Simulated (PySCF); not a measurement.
## A series of derivatives of [SiH3][GeH2][GeH3]

Parent skeleton `[SiH3:1][GeH2:2][GeH3:3]`; one hydrogen on atom 1 is replaced by X. Hydrogens on one atom are averaged.

How the numbers were obtained: GIAO PBE0/pcSseg-1 shieldings, geometry: PBE0-D3(BJ)/def2-SVP, in PySCF (single conformer, non-relativistic Hamiltonian, gas phase, one averaged value for each set of equivalent atoms).

References, each an isolated molecule treated in the same way: $^{29}$Si (σ = 351.99 ppm) and $^{1}$H (σ = 31.27 ppm) against TMS; $^{73}$Ge (σ = 1330.28 ppm) against GeMe4.

Parent (X = H): Si1 -98.2, Ge2 -357.5, Ge3 -321.9, H(Si1) 3.74, H(Ge2) 3.49, H(Ge3) 3.67 ppm. Effects are Δδ = δ(X) − δ(H), positive for deshielding.

Question: Give Δδ (ppm) for X = NHCOCH3, OGeH3, NHCHO.

Answer: 
```tsv
X	SMILES	Si1	Ge2	Ge3	H(Si1)	H(Ge2)	H(Ge3)
NHCOCH3	CC(=O)N[SiH2][GeH2][GeH3]	+52.0	+11.3	-8.4	+1.03	+0.19	-0.20
OGeH3	[GeH3][O][SiH2][GeH2][GeH3]	+85.6	-6.9	-7.5	+1.92	-0.02	+0.04
NHCHO	O=CN[SiH2][GeH2][GeH3]	+49.6	+22.1	+14.1	+1.06	+0.31	+0.12
```

Question: Which position responds most, and to which substituents?

Answer: Si1: from +49.6 ppm with NHCHO to +85.6 ppm with OGeH3.

Cost: 4 timed runs behind this (PBE0/pcSseg-1 NMR shielding; inputs of 11 to 18 atoms) took 16 s to 2.4 min of wall time each, on one thread of various Arm Neoverse and Intel Xeon processors (where recorded). Some hosts were shared, so the times are rough.
